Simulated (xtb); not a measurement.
Cl$_{4}$F$_{2}$Ga$_{2}$, singlet, at a GFN2-xTB geometry (such geometries of metal compounds can be far from the true shape).

xtb was given this input:
```
$ xtb mol.xyz --gfn 2 --json

# file mol.xyz
8

Ga     1.61342749     0.00143415     0.00081136
Ga    -1.61342749    -0.00143415    -0.00081136
F     -0.00110633     1.24695478    -0.00411769
Cl     2.33949676     0.00845802     1.93276290
Cl     2.34145082    -0.00429719    -1.93040894
F      0.00110633    -1.24695478     0.00411769
Cl    -2.34145082     0.00429719     1.93040894
Cl    -2.33949676    -0.00845802    -1.93276290
```

**Question.** What does this run give for the partial charges in atom order, dipole moment, total energy, HOMO-LUMO gap?

**Answer.** 
```json
{
 "partial_charges_in_atom_order": "Ga1 0.11, Ga2 0.11, F3 -0.22, Cl4 0.06, Cl5 0.06, F6 -0.22, Cl7 0.06, Cl8 0.06",
 "dipole_moment": "0.00 D",
 "total_energy": "-60.968076 Ry",
 "HOMO-LUMO gap": "4.87 eV"
}
```
